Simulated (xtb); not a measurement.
xtb input (GFN2-xTB):

```bash
xtb mol.xyz --gfn 2 --ohess tight --chrg -1 --uhf 1
```
mol.xyz:
```
2

I     -1.65765346     0.03264261    -0.01260263
I      1.65064775    -0.01225088     0.01423766
```

Output:

```
           -------------------------------------------------
          |                Calculation Setup                |
           -------------------------------------------------

           -------------------------------------------------
          |                 G F N 2 - x T B                 |
           -------------------------------------------------

        Reference                      10.1021/acs.jctc.8b01176
      * Hamiltonian:
        H0-scaling (s, p, d)           1.850000    2.230000    2.230000
        zeta-weighting                 0.500000
      * Dispersion:
        s8                             2.700000
        a1                             0.520000
        a2                             5.000000
        s9                             5.000000
      * Repulsion:
        kExp                           1.500000    1.000000
        rExp                           1.000000
      * Coulomb:
        alpha                          2.000000
        third order                    shell-resolved
        anisotropic                    true
        a3                             3.000000
        a5                             4.000000
        cn-shift                       1.200000
        cn-exp                         4.000000
        max-rad                        5.000000

          ...................................................
          :                      SETUP                      :
          :.................................................:
          :  # basis functions                  20          :
          :  # atomic orbitals                  18          :
          :  # shells                            6          :
          :  # electrons                        15          :
          :  max. iterations                   250          :
          :  Hamiltonian                  GFN2-xTB          :
          :  restarted?                      false          :
          :  GBSA solvation                  false          :
          :  PC potential                    false          :
          :  electronic temp.          300.0000000     K    :
          :  accuracy                    1.0000000          :
          :  -> integral cutoff          0.2500000E+02      :
          :  -> integral neglect         0.1000000E-07      :
          :  -> SCF convergence          0.1000000E-05 Eh   :
          :  -> wf. convergence          0.1000000E-03 e    :
          :  Broyden damping             0.4000000          :
          :  net charge                         -1          :
          :  unpaired electrons                  1          :
          ...................................................

 iter      E             dE          RMSdq      gap      omega  full diag
   1     -7.8958693 -0.789587E+01  0.164E+01   11.58       0.0  T
   2     -7.8965151 -0.645845E-03  0.849E+00   11.67       1.0  T
   3     -7.8968410 -0.325904E-03  0.950E-01   11.75       1.0  T
   4     -7.8968805 -0.394586E-04  0.112E-01   11.80       1.0  T
   5     -7.8968808 -0.345169E-06  0.533E-02   11.80       1.3  T
   6     -7.8968809 -0.224424E-07  0.378E-04   11.80     187.2  T
[...]

 ---------------------------------------------------------------------------
     #   Z sym  total        # sym  WBO       # sym  WBO       # sym  WBO
 ---------------------------------------------------------------------------
     1  53 I    0.521 --     2 I    0.521
     2  53 I    0.521 --     1 I    0.521
 ---------------------------------------------------------------------------

Topologies differ in total number of bonds
Writing topology from bond orders to xtbtopo.mol
Molecule has the following symmetry elements: (i) (Cinf) (C2) 2*(sigma)
It seems to be the Dinfh point group

molecular dipole:
                 x           y           z       tot (Debye)
 q only:        0.007      -0.019      -0.002
   full:        0.007      -0.019      -0.002       0.052
molecular quadrupole (traceless):
                xx          xy          yy          xz          yz          zz
 q only:      -10.412       0.212       5.205      -0.127       0.002       5.207
  q+dip:      -14.754       0.301       7.375      -0.179       0.002       7.378
   full:      -12.705       0.259       6.351      -0.155       0.002       6.354

           -------------------------------------------------
          |                Geometry Summary                 |
           -------------------------------------------------

      molecular mass/u    :      253.8089438
   center of mass at/Å    :       -0.0035028       0.0101959       0.0008175
  moments of inertia/u·Å² :        0.1732027E-12   0.7402812E+03   0.7402812E+03
rotational constants/cm⁻¹ :        0.9732893E+14   0.2277193E-01   0.2277193E-01

           -------------------------------------------------
          |               Frequency Printout                |
           -------------------------------------------------
 vibrational frequencies (cm⁻¹)
eigval :        0.00     0.00     0.00     0.00     0.00    91.02
 reduced masses (amu)
   1:126.90   2:126.90   3:126.90   4:126.90   5:126.90   6:126.90
 IR intensities (km·mol⁻¹)
   1:  3.84   2:  3.84   3:  3.84   4:  0.00   5:  0.00   6:  0.00
 Raman intensities (Ä⁴*amu⁻¹)
   1:  0.00   2:  0.00   3:  0.00   4:  0.00   5:  0.00   6:  0.00
 output can be read by thermo (or use thermo option).
 writing <g98.out> molden fake output.
 recommended (thermochemical) frequency scaling factor: 1.0
           -------------------------------------------------
          |             Thermodynamic Functions             |
           -------------------------------------------------

din symmetry found (for desy threshold:  0.10E+00) used in thermo

          ...................................................
          :                      SETUP                      :
          :.................................................:
          :  # frequencies                           1      :
          :  # imaginary freq.                       0      :
          :  linear?                              true      :
          :  only rotor calc.                    false      :
          :  symmetry                              din      :
          :  rotational number                       2      :
          :  scaling factor                  1.0000000      :
          :  rotor cutoff                   50.0000000 cm⁻¹ :
          :  imag. cutoff                  -20.0000000 cm⁻¹ :
          :.................................................:

    mode    ω/cm⁻¹     T·S(HO)/kcal·mol⁻¹    T·S(FR)/kcal·mol⁻¹   T·S(vib)
   ------------------------------------------------------------------------
       1     91.02    -1.08469 ( 91.65%)    -0.87898 (  8.35%)    -1.06752
   ------------------------------------------------------------------------

   temp. (K)  partition function   enthalpy   heat capacity  entropy
                                   cal/mol     cal/K/mol   cal/K/mol   J/K/mol
 298.15  VIB   2.81                  471.876      1.875      3.581
         ROT  0.455E+04              592.502      1.987     18.726
         INT  0.128E+05             1064.378      3.863     22.306
         TR   0.391E+28             1481.254      4.968     42.475
         TOT                        2545.6316     8.8307    64.7814   271.0452

       T/K    H(0)-H(T)+PV         H(T)/Eh          T*S/Eh         G(T)/Eh
   ------------------------------------------------------------------------
    298.15    0.405672E-02    0.426408E-02    0.307797E-01   -0.265156E-01
   ------------------------------------------------------------------------

         :::::::::::::::::::::::::::::::::::::::::::::::::::::
         ::                  THERMODYNAMIC                  ::
         :::::::::::::::::::::::::::::::::::::::::::::::::::::
Note: The following floating-point exceptions are signalling: IEEE_DENORMAL
normal termination of xtb
         :: total free energy          -7.923791455802 Eh   ::
         ::.................................................::
         :: total energy               -7.897275817382 Eh   ::
         :: zero point energy           0.000207353871 Eh   ::
         :: G(RRHO) w/o ZPVE           -0.026722992292 Eh   ::
         :: G(RRHO) contrib.           -0.026515638420 Eh   ::
         :::::::::::::::::::::::::::::::::::::::::::::::::::::

optimized geometry written to: xtbopt.xyz

           -------------------------------------------------
          | TOTAL ENERGY               -7.897275817382 Eh   |
          | TOTAL ENTHALPY             -7.893011741340 Eh   |
          | TOTAL FREE ENERGY          -7.923791455802 Eh   |
          | GRADIENT NORM               0.000006169783 Eh/α |
          | HOMO-LUMO GAP              12.035415012004 eV   |
           -------------------------------------------------

------------------------------------------------------------------------
------------------------------------------------------------------------
 total:
 SCF:
 ANC optimizer:
 analytical hessian:
```
